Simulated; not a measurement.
Program: an electronic-structure code. Geometries: PBE0-D4/def2-TZVP. ΔE: electronic, gas phase. CBS: MP2 limit from def2 TZ/QZ plus the TZ coupled-cluster correction, frozen cores. This one scheme is used for every species. Functionals use def2-TZVPP. B3LYP here is the variant with VWN-RPA as its local correlation; programs differ in this. One conformer a species, not always the lowest.

Reaction (ligand exchange at the Si–S bond): `C=CS[Si](Cl)(Cl)Cl` + `O[Si](F)(F)F` → `F[Si](F)(F)O[Si](Cl)(Cl)Cl` + `C=CS`

**Question.** Is it downhill or uphill in electronic energy at CCSD(T)/CBS, and by how much? (Estimate.)

**Answer.** The calculation gave: Downhill: ΔE = -14.7 kcal/mol.

**Question.** What do these levels give: B2PLYP, B3LYP, HF/def2-TZVPP, CCSD/def2-TZVPP, MP2/CBS(def2), CCSD/CBS(def2)? (Best estimate.)

**Answer.** The calculation gave: B2PLYP -16.2, B3LYP -17.3, HF/def2-TZVPP -23.2, CCSD/def2-TZVPP -17.3, MP2/CBS(def2) -12.5, CCSD/CBS(def2) -16.3 kcal/mol.

Largest T1 diagnostic among the species: 0.012.

In def2-TZVPP, CCSD(T) changes the Hartree–Fock value by +7.5 kcal/mol (the triples alone add +1.6 kcal/mol) and MP2 changes it by +9.6 kcal/mol. The D4 term adds +1.6 kcal/mol with B3LYP and +0.8 kcal/mol with PBE0; it sums over pairs of atoms, weighted by their polarisabilities, and B3LYP, whose exchange is more repulsive, gets the larger term. From PBE to PBE0 (25 % exact exchange), in def2-TZVPP and without D4, ΔE moves by −1.7 kcal/mol.

Wall-clock times of runs on species here (6 to 10 atoms): PBE0-D4/def2-TZVPP single point (4 runs), 0.75 to 6 s each on 2 to 4 threads, plus one NVIDIA H100 GPU for 2 of the runs; PBE0-D4/def2-TZVP vibrational analysis (3 runs), 20 to 82 s each on 2 to 4 threads, plus one NVIDIA H100 GPU for one of the runs. They ran on AMD EPYC 7R13 or Intel Xeon Platinum 8488C (where recorded). Some hosts and some GPUs were shared, so the times are rough. The program was a development build.
